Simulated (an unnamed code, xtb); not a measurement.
**Two structures of CH7InMgSi**

Structure X is a singlet given by its coordinates and structure Y is a singlet given by its coordinates. Both are isolated molecules in the gas phase, relaxed with PBE-D3(BJ)/def2-SVP.

X (Å):

| atom | x (Å) | y (Å) | z (Å) |
| --- | --- | --- | --- |
| C | -0.4208 | 2.7839 | 0.7280 |
| In | 3.6523 | 0.1423 | -1.1435 |
| Mg | 1.2345 | 1.7164 | -0.0379 |
| Si | -1.1236 | 2.0252 | 2.2852 |
| H | -0.0746 | 1.9651 | 3.3738 |
| H | -2.3192 | 2.7360 | 2.8833 |
| H | -1.5585 | 0.5970 | 2.0373 |
| H | -0.1110 | 3.8315 | 0.9411 |
| H | -1.2158 | 2.8270 | -0.0496 |
| H | 1.5562 | 0.3767 | -1.3321 |
| H | 3.1022 | 1.6439 | 0.2437 |

Close contacts (Å): C1–Mg3 2.11, C1–Si4 1.87, In2–Mg3 3.09, C1–H8 1.11, C1–H9 1.11, In2–H10 2.12, In2–H11 2.12, Mg3–H10 1.89, Mg3–H11 1.89, Si4–H5 1.51, Si4–H6 1.51, Si4–H7 1.51.

Y (Å):

```yaml
atoms:
  - { symbol: C, position_ang: [-0.1398, 1.5112, 0.1788] }
  - { symbol: In, position_ang: [2.3493, -1.3880, 1.0601] }
  - { symbol: Mg, position_ang: [-0.5702, -2.3796, 1.7164] }
  - { symbol: Si, position_ang: [-0.1610, -0.3670, -0.1774] }
  - { symbol: H, position_ang: [-0.7054, 1.7363, 1.1053] }
  - { symbol: H, position_ang: [0.8967, 1.8802, 0.3154] }
  - { symbol: H, position_ang: [-0.6026, 2.0758, -0.6550] }
  - { symbol: H, position_ang: [0.5144, -0.6033, -1.5182] }
  - { symbol: H, position_ang: [-1.6130, -0.7300, -0.4852] }
  - { symbol: H, position_ang: [-2.0672, -2.9119, 2.3683] }
  - { symbol: H, position_ang: [1.2304, -2.8625, 1.9999] }
```

Close contacts (Å): C1–Si4 1.91, In2–Mg3 3.15, In2–Si4 2.98, Mg3–Si4 2.79, C1–H5 1.11, C1–H6 1.11, C1–H7 1.11, In2–H11 2.08, Mg3–H10 1.72, Mg3–H11 1.89, Si4–H8 1.52, Si4–H9 1.53.

Problem. Which of the two would you expect CCSD(T)/def2-SVP + ΔMP2/def2-TZVPP electronic energies to favour?

Solution. Structure X; the calculation gives E(Y) − E(X) = +21.3 kJ/mol.

How the difference moves with the method:

```
                             level             geometry  E(Y) − E(X) (kJ/mol)  departure from the last row (kJ/mol)  job, with rough time for the two
               PBE-D3(BJ)/def2-SVP  PBE-D3(BJ)/def2-SVP                    +0.8                                 −20.5             optimisation, 2.1 min
                       HF/def2-SVP  PBE-D3(BJ)/def2-SVP                   +36.8                                 +15.5           part of the CCSD(T) run
                      MP2/def2-SVP  PBE-D3(BJ)/def2-SVP                   +28.2                                  +6.9           part of the CCSD(T) run
                  CCSD(T)/def2-SVP  PBE-D3(BJ)/def2-SVP                   +21.9                                  +0.6                      single point
CCSD(T)/def2-SVP + ΔMP2/def2-TZVPP  PBE-D3(BJ)/def2-SVP                   +21.3                                                      single point, 48 s
```

PBE-D3(BJ)/def2-SVP finds them nearly level. The largest departure from CCSD(T)/def2-SVP + ΔMP2/def2-TZVPP is that of PBE-D3(BJ)/def2-SVP, 20.5 kJ/mol. Levels run at GFN2-xTB geometries aren't shown. The last row adds to CCSD(T) the change of the MP2 difference between the two basis sets, here −0.6 kJ/mol.

With harmonic frequencies from PBE-D3(BJ)/def2-SVP (ideal gas, rigid rotor, one conformer each, 298.15 K, 1 atm): on the last row, ΔE + ΔZPE = +26.8 kJ/mol. A mode under 50 cm⁻¹ makes harmonic enthalpies and free energies unreliable, so none is given.

The correlated steps freeze 11 core orbitals; the filled d shell of In is correlated; the last core shell of Mg is correlated, in a basis made for valence electrons. Atoms past krypton carry core potentials in the def2 sets and no spin–orbit term is included. Run with the unnamed code; the last row on 2 threads of Arm Neoverse V1 on a shared host.

14 timed runs behind this (inputs of 11 atoms), on 2 threads of Arm Neoverse V1. The machines were shared, and the unnamed code was a development build.
